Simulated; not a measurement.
`[SiH3][SiH]1C[SiH2]O1` + `CO[SiH](N)F` → `F[SiH]1C[SiH2]O1` + `CO[SiH](N)[SiH3]`  (redistribution)

Isolated molecules relaxed with PBE0-D4/def2-TZVP; ΔE leaves out vibrations. CBS: MP2 limit from def2 TZ/QZ plus the TZ coupled-cluster correction, frozen cores. DFT in def2-TZVPP. One conformer a species, not always the lowest.

```tsv
species	r2SCAN energy (Eh)
`[SiH3][SiH]1C[SiH2]O1`	-986.62946
`CO[SiH](N)F`	-561.14265
`F[SiH]1C[SiH2]O1`	-795.28493
`CO[SiH](N)[SiH3]`	-752.48402
```

Q: Work out ΔE.

A: ΔE = (-795.28493) + (-752.48402) − (-986.62946) − (-561.14265) = 0.00316 Eh = +8.3 kJ/mol. CCSD(T)/CBS gives +9.3 kJ/mol.

Largest T1 diagnostic among the species: 0.013.

In def2-TZVPP, CCSD(T) changes the Hartree–Fock value by −7.4 kJ/mol (the triples alone add −1.3 kJ/mol) and MP2 changes it by −7.6 kJ/mol.

Wall times of runs on species here: PBE0-D4/def2-TZVP vibrational analysis (2 runs), 87 s to 3.9 min each. They ran on 4 threads of Arm Neoverse V2 (where recorded). Some shared hosts; development build.
